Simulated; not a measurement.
Reactions of `BC=NBO`.

Calculated with an electronic-structure code (gas phase, PBE0-D4/def2-TZVP geometries, no zero-point term in ΔE). CBS: MP2 limit from def2 TZ/QZ plus the TZ coupled-cluster correction, frozen cores. This one scheme is used for every species, atoms too. Double bonds are as drawn, so ΔE can hold a change between cis and trans. DFT in def2-TZVPP. No spin–orbit coupling; open shells (•) take unrestricted orbitals. Spin–orbit coupling would lower the free atoms: a little for B, C, O. One conformer a species, not always the lowest. Close contacts that the SMILES don't draw, and that count in the energies: N···B 1.92 Å in `B/C=N\BO`; N···B 1.97 Å in `B/C=N\BF`.

```json
{"reaction": "`B/C=N\\BO` → `BBC(=N)O`", "CCSD(T)/CBS(def2) (eV)": "2.48"}
{"reaction": "`B/C=N\\BO` → 2 B• + C• + 5 H• + N• + O•", "CCSD(T)/CBS(def2) (eV)": "40.96"}
{"reaction": "`B/C=N\\BO` + H–F → `B/C=N\\BF` + H₂O", "CCSD(T)/CBS(def2) (eV)": "-0.14"}
{"reaction": "`B/C=N\\BO` + `BC(F)[SiH3]` → `OBC(F)[SiH3]` + `BC=NB`", "CCSD(T)/CBS(def2) (eV)": "-0.44"}
{"reaction": "`B/C=N\\BO` → `BB(O)N=C`", "CCSD(T)/CBS(def2) (eV)": "?"}
{"reaction": "`B/C=N\\BO` + `OCBF` → `OBCO` + `B/C=N\\BF`", "CCSD(T)/CBS(def2) (eV)": "-0.16"}
{"reaction": "`B/C=N\\BO` + H₂ → `BC=NB` + H₂O", "CCSD(T)/CBS(def2) (eV)": "?"}
```

(1) Fill in the missing values. (An estimate is asked.)

Largest T1 diagnostic: 0.017, for `BC=NB`.

## Answers

(1) The calculation gave: `B/C=N\BO` → `BB(O)N=C`: +0.33 eV; `B/C=N\BO` + H₂ → `BC=NB` + H₂O: +0.75 eV.

Wall-clock times of runs on species here (2 to 11 atoms): PBE0-D4/def2-TZVPP single point (12 runs), 0.05 to 3.5 s each on 2 to 4 threads; PBE0-D4/def2-TZVP vibrational analysis (10 runs), 0.15 s to 2.8 min each on 2 threads. They ran on various AMD EPYC and Arm Neoverse processors (where recorded). Some hosts were shared, and the program was a development build.
